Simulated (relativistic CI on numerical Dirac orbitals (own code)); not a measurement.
# Pu⁹¹⁺: computed level list

Method of calculation: Dirac-Coulomb-Breit CI, separate exchange-only KLI orbitals for each configuration, model QED (radiative potential, 1s self-energy scaled to tabulated hydrogen-like ionisation energies), unscaled Slater integrals (own radial code, finite nucleus).

Configuration list (outside the closed core 1s2): 2s, 2p, 3s, 3p, 3d, 4s, 4p, 4d, 4f, 5s, 5p, 5d, 5f, 5g. Levels of other configurations are missing.

The lowest level is 2s ²S1/2, with 100 % of that term; Hund's rules for 2s give ²S with J = 1/2, in agreement.

```tsv
No.	Configuration	Term	J	E (eV)	%	Next component (%)	jj configuration (%)
1	2s	²S	1/2	0.0	100		2s (100)
2	2p	²P°	1/2	294.4	100		2p1/2 (100)
3	2p	²P°	3/2	4943.7	100		2p3/2 (100)
4	3s	²S	1/2	19838.4	100		3s (100)
5	3p	²P°	1/2	19914.0	100		3p1/2 (100)
6	3p	²P°	3/2	21304.5	100		3p3/2 (100)
7	3d	²D	3/2	21314.9	100		3d3/2 (100)
8	3d	²D	5/2	21663.2	100		3d5/2 (100)
9	4s	²S	1/2	26541.7	100		4s (100)
10	4p	²P°	1/2	26571.4	100		4p1/2 (100)
11	4p	²P°	3/2	27150.8	100		4p3/2 (100)
12	4d	²D	3/2	27155.5	100		4d3/2 (100)
13	4f	²F°	5/2	27303.6	100		4f5/2 (100)
14	4d	²D	5/2	27303.8	100		4d5/2 (100)
15	4f	²F°	7/2	27373.9	100		4f7/2 (100)
16	5s	²S	1/2	29552.1	100		5s (100)
17	5p	²P°	1/2	29566.8	100		5p1/2 (100)
18	5p	²P°	3/2	29859.6	100		5p3/2 (100)
19	5d	²D	3/2	29862.1	100		5d3/2 (100)
20	5f	²F°	5/2	29938.0	100		5f5/2 (100)
21	5d	²D	5/2	29938.1	100		5d5/2 (100)
22	5g	²G	7/2	29974.1	100		5g7/2 (100)
23	5f	²F°	7/2	29974.2	100		5f7/2 (100)
24	5g	²G	9/2	29995.4	100		5g9/2 (100)
```

Energies count from the lowest computed level; ° marks odd parity. Filled j subshells are mostly left out of the jj labels.

The mean weight of the leading LS term, summed over parents, in these 24 levels is 100 %, and that of the leading jj configuration (from the same eigenvectors) 100 %.

At this charge energies of transitions that change n are usually good to better than 1 %, and those within a shell (Δn = 0) to a few per cent.

Timing: the calculation behind this took 0.97 s (wall time) on one thread (processor not recorded).
